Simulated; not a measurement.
Reactions of `COCCO`.

Isolated molecules relaxed with PBE0-D4/def2-TZVP; ΔE leaves out vibrations. CCSD(T)/CBS adds triple-zeta CCSD(T) − MP2 to the extrapolated MP2 energy (def2 sets, frozen cores). This one scheme is used for every species, atoms too. Functionals use def2-TZVPP. Open shells (•) are unrestricted, without spin–orbit coupling. Spin–orbit coupling would lower the free atoms: a little for C, O. For Ga, Ge outer-core shells are correlated without core-valence functions, so the limit isn't a true one: a few kJ/mol of doubt a bond, and 10 to 20 or more in all where bonds break to atoms. Scalar relativity is left out up to krypton. One conformer a species, not always the lowest.

```
                                            reaction  CCSD/CBS(def2) (eV)  PBE-D4 (eV)  HF/CBS(def2) (eV)  ωB97M-V (eV)
                   `COCCO` + CH₃SH → `COCSC` + CH₃OH                 0.18         0.07               0.28          0.16
                                   `COCCO` → `COCOC`                 0.24         0.19               0.17          0.21
`COCCO` + `[OH][GaH][SH]` → `C[O][GaH][SH]` + `OCCO`                 0.23         0.19               0.26          0.23
                 `COCCO` + `O=CO` → `COCCOC=O` + H₂O                -0.03        -0.01               0.10         -0.01
                    `COCCO` → `[CH2]OC`• + `[CH2]O`•                 3.86         3.71               2.74          3.88
                `COCCO` → `[CH2]` (triplet) + `OCCO`                 4.01         4.19               2.71          4.16
                       `COCCO` + H–F → `COCCF` + H₂O                 0.08         0.05               0.00          0.04
             `COCCO` + GeH₄ → `O[CH2][GeH3]` + `COC`                 0.17         0.17               0.23          0.20
                                 `COCCO` → `CC(O)CO`                -0.59        -0.53              -0.45         -0.56
                        `COCCO` → 3 C• + 8 H• + 2 O•                51.11        52.95              37.29         51.92
```

Give the CCSD(T)/CBS values in the same order. (An estimate is asked.)

Computed: 0.15, 0.23, 0.23, -0.06, 3.95, 4.12, 0.09, 0.17, -0.60, 51.84 eV.

Largest T1 diagnostic: 0.016, for `[CH2]OC`•.

Wall-clock times of runs on species here (2 to 15 atoms): PBE-D4/def2-TZVPP single point (20 runs), 0.2 to 3.6 s each on 2 to 4 threads, plus one NVIDIA H100 GPU for one of the runs; B97M-V/def2-TZVPP single point (17 runs), 0.45 to 10 s each on 2 to 4 threads; CCSD(T)/def2-TZVPP single point (20 runs), 0.25 s to 4.4 min each on 2 to 4 threads, plus one NVIDIA H100 GPU for 3 of the runs; PBE0-D4/def2-TZVP vibrational analysis (17 runs), 0.8 s to 3.2 min each on 2 to 4 threads. They ran on various AMD EPYC, Arm Neoverse and Intel Xeon processors (where recorded). Some hosts and some GPUs were shared, and the program was a development build.
